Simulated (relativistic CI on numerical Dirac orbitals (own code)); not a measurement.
**One change at a time: Bk⁶³⁺**

Base calculation: Dirac-Coulomb-Breit CI, KLI orbitals optimised for each configuration, model QED, unscaled Slater integrals.

Configurations in the expansion (outside the closed core [Ar] 3d10): 4s2 4p4, 4s2 4p3 4d, 4s 4p5, 4p6, 4s2 4p3 4f, 4s 4p4 4d, 4s 4p4 4f, 4s2 4p2 4d 4f, 4s 4p3 4d2, 4p5 4d, 4p5 4f, 4p4 4d2, 4p3 4d3, 4p3 4d2 4f. Double excitations out of closed p, d and f shells are left out; levels of such configurations are missing from the list, as are those of other unlisted configurations, and high levels can miss mixing partners.

Variants: (1) QED terms removed; (2) only the first 3 configurations. Shifts of the energy above 4s2 4p4 3P_2, in eV, for the lowest level and the first level of each name with at least 55 % of one term (blank where a level changes its place among those of its configuration and J or its character, or is not in the variant):

| Level | Base | Δ(1) | Δ(2) |
| --- | --- | --- | --- |
| 4s2 4p4 3P_2 | 0.000 | 0.000 | 0.000 |
| 4s2 4p4 1S_0 | 14.770 | -0.002 | -0.745 |
| 4s2 4p3 4d 3P°_0 | 241.151 | +0.953 | +1.402 |
| 4s2 4p4 3P_1 | 407.978 | -0.072 | +0.697 |
| 4s2 4p4 1D_2 | 414.263 | -0.069 | +1.110 |
| 4s 4p5 3P°_2 | 576.243 | +3.442 | +2.096 |
| 4s2 4p3 4f 3D_1 | 607.023 | +0.988 |  |
| 4s2 4p3 4d 3G°_5 | 730.491 | +0.707 | +1.915 |
| 4s2 4p4 3P_0 | 827.815 | -0.101 | +2.323 |
| 4s 4p4 4d 3D_1 | 835.224 | +4.569 |  |
| 4s 4p4 4d 3P_0 | 843.677 | +4.551 |  |

At this charge energies of transitions that change n are usually good to better than 1 %, and those within a shell (Δn = 0) to a few per cent.

Ionisation energy from the two ground configurations alone: base 4365.14 eV. The NIST ASD value (theoretical) is 4365 eV.

LS names give the leading component of a level, which can be under half, so a name can repeat, a term be missing and a line seem to break the LS rules.

Timing: 3 timed runs behind this took 0.14 to 2.5 s of wall time each, on one thread of Arm Neoverse V1. The hosts were shared, so the times are rough.
